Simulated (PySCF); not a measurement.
**Bonding in `C1CCC([SiH]2C[SiH2]C2)C1`**

C7H16Si2.
Atom-mapped SMILES: `[CH2:1]1[CH2:2][CH2:3][CH:4]([SiH:5]2[CH2:6][SiH2:7][CH2:8]2)[CH2:9]1` (hydrogens: H10, H11 on C1; H12, H13 on C2; H14, H15 on C3; H16 on C4; H17 on Si5; H18, H19 on C6; H20, H21 on Si7; H22, H23 on C8; H24, H25 on C9)

Geometry (PBE0-D3(BJ)/def2-SVP, Å), atoms numbered from 1 in this order:
```xyz
25
C7H16Si2 angstrom
C     -2.2093   -0.7504    1.3145
C     -2.6980    0.6528    0.8903
C     -1.5944    1.2295   -0.0182
C     -0.7828    0.0126   -0.4826
Si     0.9237    0.4175   -1.1721
C      2.0915    1.1264    0.1611
Si     2.9951   -0.5491    0.1442
C      2.0224   -1.1282   -1.3861
C     -0.7809   -0.8749    0.7683
H     -2.8450   -1.5274    0.8616
H     -2.2534   -0.9053    2.4031
H     -2.8857    1.3058    1.7561
H     -3.6512    0.5815    0.3446
H     -1.9937    1.8212   -0.8559
H     -0.9442    1.9061    0.5640
H     -1.3456   -0.5092   -1.2807
H      0.8022    1.2661   -2.4025
H      2.7167    1.9572   -0.2026
H      1.6321    1.4359    1.1120
H      4.4790   -0.4681   -0.0414
H      2.7099   -1.3693    1.3632
H      2.6312   -1.1119   -2.3041
H      1.5200   -2.1048   -1.3241
H     -0.0603   -0.4805    1.5072
H     -0.4885   -1.9163    0.5641
```

Bond orders from the PBE0/pcSseg-1 density (PySCF). One conformer (not necessarily the lowest) at the PBE0-D3(BJ)/def2-SVP geometry, without solvent, vibrations or thermal averaging.

Q: Where do the orders between heavy atoms depart from those drawn in the SMILES?

A: The largest departure is 0.150, at C4–Si5 (drawn single, 0.850). Drawn single, order below 0.88: C4–Si5 (0.850).

Q: Give the Mayer order of every bond between heavy atoms, beside its length.

A: 
```csv
bond,drawn as,length (Å),Mayer order
C1–C2,single,1.545,1.026
C2–C3,single,1.541,1.036
C3–C4,single,1.535,1.016
C4–Si5,single,1.884,0.850
Si5–C6,single,1.909,0.905
C6–Si7,single,1.904,0.916
Si7–C8,single,1.903,0.916
C4–C9,single,1.534,1.008
C9–C1,single,1.534,1.049
C8–Si5,single,1.908,0.902
```

Bonds between the same two heavy elements. C–C: lowest C4–C9 (1.008, 1.534 Å), highest C9–C1 (1.049, 1.534 Å); in 2 of the 10 pairs the longer bond (by over 0.003 Å) has the higher order (by 0.02 or more). C–Si: lowest C4–Si5 (0.850, 1.884 Å), highest C6–Si7 and Si7–C8 (0.916, 1.904 Å); in 4 of the 10 pairs the longer bond (by over 0.003 Å) has the higher order (by 0.02 or more). Bonds named together lie within 0.004.

Q: And the bonds to hydrogen?

A: C–H: 0.93 to 0.96 (13 bonds); H–Si: 0.94 to 0.95 (3 bonds).

Q: Sum the orders of all bonds at each heavy atom with more than one neighbour and set the sums beside the valence in the SMILES.

A: C1 3.984 (drawn 4), C2 3.978 (drawn 4), C3 3.954 (drawn 4), C4 3.805 (drawn 4), Si5 3.602 (drawn 4), C6 3.692 (drawn 4), Si7 3.722 (drawn 4), C8 3.695 (drawn 4), C9 3.946 (drawn 4). Orders between atoms that aren't bonded are not in these sums.

For a closed shell the Mayer order of atoms A and B is Σ (PS)μν (PS)νμ over the basis functions μ on A and ν on B, with P the density and S the overlap matrix.

Time and hardware: the PBE0/pcSseg-1 NMR shielding run behind this (25 atoms in its input) needed 77 s (wall time) on one thread of Arm Neoverse V1, with a peak memory of 1.2 GiB. The host was shared, so the time is rough.
